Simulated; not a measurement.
## Cost against result

Saddle point of CH5AlO2, closed shell (CH₅AlO₂ ([CH3][Al]([OH])[OH]) → AlHO₂ ([O][Al][OH]) + CH₄; bonds formed: C2–H4; bonds broken: Al1–C2, O3–H4), PBE0-D4/def2-TZVP structure:

| atom | x (Å) | y (Å) | z (Å) |
| --- | --- | --- | --- |
| Al1 | -0.8622 | 0.2342 | -0.4808 |
| C2 | 1.0669 | -0.3921 | 0.2524 |
| O3 | -0.5200 | -0.3498 | -1.9575 |
| H4 | 0.5826 | -0.5316 | -0.9347 |
| O5 | -1.6987 | 0.9693 | 0.7759 |
| H6 | 1.9910 | -0.8715 | -0.0761 |
| H7 | 0.6731 | -0.9982 | 1.0735 |
| H8 | 1.3451 | 0.6007 | 0.6189 |
| H9 | -2.5781 | 1.3393 | 0.7285 |

Barriers are electronic and count from the start structure reached by relaxing down the imaginary mode.

Computed with an electronic-structure code (basis: as named in each row); correlated methods freeze the cores. B3LYP uses VWN-RPA correlation. Extrapolation: Hartree–Fock as exp(−7.88 √X), correlation as X^−2.97.

Times are rough, for one single point on 4 threads of a shared host (Arm Neoverse V2).

The estimate by CCSD(T) at an estimated basis limit (MP2 extrapolated from triple and quadruple zeta, plus CCSD(T) − MP2 in triple zeta) is 292.7 kJ/mol.

| method | basis | time (s) | barrier (kJ/mol) | method less estimate |
| --- | --- | --- | --- | --- |
| HF | STO-3G | under 1 | 617.8 | 325.0 |
| PBE-D4 | STO-3G | under 1 | 367.5 | 74.7 |
| SPW92 | def2-SVP | under 1 | 243.5 | -49.2 |
| B3LYP-D4 | 6-31G | under 1 | 321.1 | 28.4 |
| PBE-D4 | def2-SVP | under 1 | 255.3 | -37.4 |
| PBE0-D4 | def2-SVP | under 1 | 287.9 | -4.9 |
| SPW92 | def2-TZVPP | under 1 | 241.6 | -51.2 |
| PBE-D4 | def2-TZVPP | 1 | 253.6 | -39.2 |
| BLYP-D4 | def2-TZVPP | 1 | 262.3 | -30.4 |
| B3LYP-D4 | def2-TZVPP | 1 | 285.6 | -7.2 |
| BHLYP-D4 | def2-TZVPP | 1 | 317.9 | 25.2 |
| PBE0-D4 | def2-TZVPP | 2 | 283.0 | -9.8 |
| CCSD(T) | def2-SVP | 2 | 304.6 | 11.9 |
| CAM-B3LYP-D4 | def2-TZVPP | 2 | 294.9 | 2.1 |
| wB97M-V | def2-SVP | 2 | 299.4 | 6.6 |
| r2SCAN0-D4 | def2-TZVPP | 3 | 292.2 | -0.5 |
| r2SCAN-D4 | def2-TZVPP | 3 | 270.4 | -22.3 |
| B2PLYP | def2-TZVPP | 3 | 284.5 | -8.3 |
| PBE-QIDH | def2-TZVPP | 3 | 293.6 | 0.8 |
| wB97X-V | def2-TZVPP | 4 | 296.0 | 3.2 |
| RPA on PBE | def2-TZVPP | 4 | 287.0 | -5.7 |
| wB97M-V | def2-TZVPP | 5 | 293.1 | 0.3 |
| B97M-V | def2-TZVPP | 6 | 288.1 | -4.7 |
| MP2 | def2-QZVPP | 11 | 280.2 | -12.5 |
| CCSD(T) | def2-TZVPP | 42 | 293.8 | 1.1 |

All methods are single points on the PBE0-D4 structures.

T1 diagnostic: at most 0.022.

Labels in which every atom is bracketed show which atoms are joined, not bond orders.
